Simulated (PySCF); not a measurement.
C3H6O2Si, SMILES C=C1OC([SiH3])O1.

Coordinates come from a PBE0-D3(BJ)/def2-SVP optimisation. This is a generated structure with no PubChem entry under its InChIKey; it may be hypothetical.

Two levels are set side by side: TDA-PBE/def2-SVPD (PySCF) and TDA-LC-ωPBE/def2-SVPD (PySCF). Vertical, same geometry. The lowest singlet is HOMO→LUMO 100 % with PBE and HOMO→LUMO+2 82 % with the other functional; states are paired by order. Differences are taken from unrounded values.

```json
[
 {"quantity": "lowest singlet excitation (eV)", "TDA-LC-ωPBE": "6.23"},
 {"quantity": "lowest triplet excitation (TDA) (eV)", "TDA-LC-ωPBE": "4.41"},
 {"quantity": "first bright state (f over 0.05) (eV)", "TDA-LC-ωPBE": "6.65"},
 {"quantity": "its oscillator strength", "TDA-LC-ωPBE": "0.05"}
]
```

### Question
What does TDA-PBE give, and how far is it from TDA-LC-ωPBE? (An estimate is asked for; the answer gives what the named calculation found.)

### Answer

```tsv
quantity	TDA-PBE	TDA-PBE minus TDA-LC-ωPBE
lowest singlet excitation (eV)	4.52	-1.71
lowest triplet excitation (TDA) (eV)	4.31	-0.10
first bright state (f over 0.05) (eV)	5.29	-1.36
its oscillator strength	0.07	0.02
```

A lower first singlet is the usual sign of a functional without exact exchange. Differences between two approximate levels are no errors against the true value.

Rough cost on one machine, each run with all the roots and properties that it gave: TDA-LC-ωPBE against TDA-PBE about 3 times.
